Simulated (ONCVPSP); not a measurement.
# Building the ONCV potential for astatine (At) (PBEsol, scalar-relativistic).

ONCVPSP 4.0.1 input, shortened (lines: element, Z, core and valence counts, functional; n l f; lmax; l rc ep ncon nbas qcut; lloc lpopt rc5 dvloc0; l nproj debl; icmod fcfact rcfact), PBEsol, scalar-relativistic:

```
  At 85.00   10    5  -116133      upf
    1    0    2.00
    2    0    2.00
    2    1    6.00
    3    0    2.00
    3    1    6.00
    3    2   10.00
    4    0    2.00
    4    1    6.00
    4    2   10.00
    4    3   14.00
    5    0    2.00
    5    1    6.00
    5    2   10.00
    6    0    2.00
    6    1    3.00
    2
    0    1.10    0.00    3    8   13.10
    1    1.15    0.00    4    8    9.60
    2    1.60    0.00    5    9    9.20
    4    5    0.90    0.00
    0    3    2.10
    1    2    3.80
    2    2    2.90
    3    3.25    1.80
```

All-electron outer shells of the reference configuration (PBEsol, scalar-relativistic, ld1.x):

```tsv
shell	level (eV)	outermost node (bohr)	outermost maximum (bohr)
4d	-507.76	0.18	0.37
4f	-213.79	–	0.33
5s	-205.71	0.43	0.74
5p	-135.94	0.46	0.81
5d	-58.65	0.49	0.97
6s	-37.34	0.93	1.68
6p	-23.14	1.07	2.08
```

**Question.** Does this generation succeed?

**Answer.** No. ONCVPSP 4.0.1 stopped with "ERROR pspot: first pseudo wave function has node, program will stop": the optimised pseudo-wave of the first projector has a node, so the radial equation cannot be inverted for a potential. It happened in the s channel.

Timing: the ONCVPSP run behind this lasted 0.23 s of wall time on one thread (processor not recorded).
